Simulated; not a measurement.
The numbers below are computed, except where a source is named.
Neutral flerovium, 114 electrons, occupied as [Rn] 5f14 6d8 7s2 7p2 6f2 (a chosen configuration; the ground configuration is not known).

Level of theory: scalar-relativistic Kohn-Sham, r2SCAN, spin-unpolarised, spherical densities, finite nucleus; meta-GGA in the generalised Kohn-Sham scheme; Fermi nuclear charge, rms radius 6.1 fm (estimated from 0.836 A^(1/3) + 0.57 fm) (a radial shooting solver on a logarithmic mesh with Libxc functionals).

Energy parts (eV):
total: -1339762.02
kinetic: 1802566.36
electron-nucleus: -3594619.72
Hartree: 471464.34
exchange-correlation: -19172.99

Orbitals (lengths in bohr, moments of r in powers of bohr; r(max) is where P^2 peaks):
orbital,occ.,eigenvalue (eV),<1/r>,<r^4>,r(max),<r^2>
1s,2,-202046.4,196.4,5.537e-08,0.005005,0.0001318
2s,2,-41570.77,46.36,6.644e-06,0.03306,0.001910
2p,6,-30812.36,32.17,8.425e-06,0.03107,0.002035
3s,2,-11228.21,16.42,0.0002377,0.09611,0.01248
3p,6,-8360.416,12.61,0.0003653,0.1053,0.01525
3d,10,-6681.111,11.29,0.0002979,0.08761,0.01311
4s,2,-3262.058,7.154,0.004419,0.2134,0.05571
4p,6,-2333.658,5.752,0.007363,0.2403,0.07141
4d,10,-1692.682,5.127,0.009005,0.2434,0.07723
4f,14,-1107.552,4.754,0.008110,0.2051,0.06958
5s,2,-878.2068,3.377,0.06383,0.4253,0.2149
5p,6,-570.1683,2.743,0.1180,0.4891,0.2902
5d,10,-334.5989,2.350,0.1993,0.5368,0.3700
5f,14,-119.2950,1.928,0.4450,0.5873,0.5218
6s,2,-183.6797,1.562,1.055,0.8363,0.8700
6p,6,-97.6872,1.202,2.601,1.014,1.349
6d,8,-34.2182,0.8791,9.364,1.271,2.448
6f,2,-0.4953,0.1262,26390,8.715,122.8
7s,2,-29.5020,0.6428,29.39,1.819,4.516
7p,2,-12.6608,0.4514,114.5,2.453,8.742

The highest occupied level is 6f at -0.495 eV. Summed over all electrons, <r^2> = 317.3 bohr^2, which gives a Langevin (diamagnetic) susceptibility term of -251 x 10^-6 cm^3/mol.

The run behind this took 0.24 s on one thread (processor not recorded).
